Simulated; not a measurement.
`BCC(Cl)Br` + HBr → `ClC(Br)Br` + `BC`  (substitution at a C–C bond)

Calculated with an electronic-structure code (gas phase, PBE0-D4/def2-TZVP geometries, no zero-point term in ΔE). CCSD(T)/CBS is the MP2 limit (def2-TZVPP, def2-QZVPP) plus CCSD(T) − MP2 in def2-TZVPP, frozen cores. This one scheme is used for every species. Functionals use def2-TZVPP. For Br outer-core shells are correlated without core-valence functions, which leaves a few kJ/mol of doubt a bond. Scalar relativity is left out up to krypton. Each species was taken in one conformer, which may not be the lowest.

`BCC(Cl)Br`:

Z-matrix (Å, degrees):
```
C
C 1 1.504
B 1 1.558 2 115.3
H 1 1.103 2 109.0 3 117.1
H 1 1.094 2 110.5 3 -128.6
Br 2 1.951 1 111.9 3 -171.4
Cl 2 1.773 1 110.4 3 65.4
H 2 1.087 1 112.7 3 -53.6
H 3 1.196 1 121.4 2 15.1
H 3 1.195 1 119.1 2 -168.8
```

HBr:

Z-matrix (Å, degrees):
```
Br
H 1 1.420
```

`ClC(Br)Br`:

```xyz
5

Cl    0.671   -1.485   -0.656
C    -0.072   -0.002   -0.100
Br   -0.969   -0.247    1.589
Br    1.201    1.443   -0.018
H    -0.831    0.291   -0.816
```

`BC`:

```xyz
7

B    -0.439    0.384    0.658
C     0.363   -0.222   -0.520
H     0.032    0.441    1.759
H    -1.571    0.748    0.509
H     1.448   -0.162   -0.423
H     0.116   -1.297   -0.469
H     0.051    0.107   -1.513
```

```tsv
level	ΔE (kcal/mol)
ωB97X-V	12.2
HF/def2-TZVPP	14.1
HF/def2-QZVPP	14.0
MP2/CBS(def2)	11.2
```

Q: What does CCSD(T)/CBS give? (An estimate is asked.)

A: The calculation gave: +12.1 kcal/mol. The listed levels differ from it by 0.1, 2.0, 1.9, -0.9 kcal/mol.

Largest T1 diagnostic among the species: 0.009.

From PBE to PBE0 (25 % exact exchange), in def2-TZVPP and without D4, ΔE moves by +1.9 kcal/mol. In def2-TZVPP, CCSD(T) changes the Hartree–Fock value by −1.3 kcal/mol (the triples alone add −0.4 kcal/mol) and MP2 changes it by −2.2 kcal/mol.

CCSD(T)/CBS has its own doubt, a few kJ/mol and more with outer-core shells, so smaller differences from it don't rank the levels.

Wall times of runs on species here (2 to 10 atoms): PBE0-D4/def2-TZVPP single point (4 runs), 0.5 to 4.2 s each on 2 to 4 threads; CCSD(T)/def2-QZVPP single point (2 runs), 6.5 s each on 2 threads, plus one NVIDIA H100 GPU for one of the runs; CCSD(T)/def2-TZVPP single point (4 runs), 0.89 s to 4 min each on 2 to 4 threads; PBE0-D4/def2-TZVP vibrational analysis (3 runs), 3.5 to 47 s each on 2 to 4 threads. They ran on AMD EPYC 7R13 or Arm Neoverse V1 (where recorded). Some hosts and some GPUs were shared, and the program was a development build.
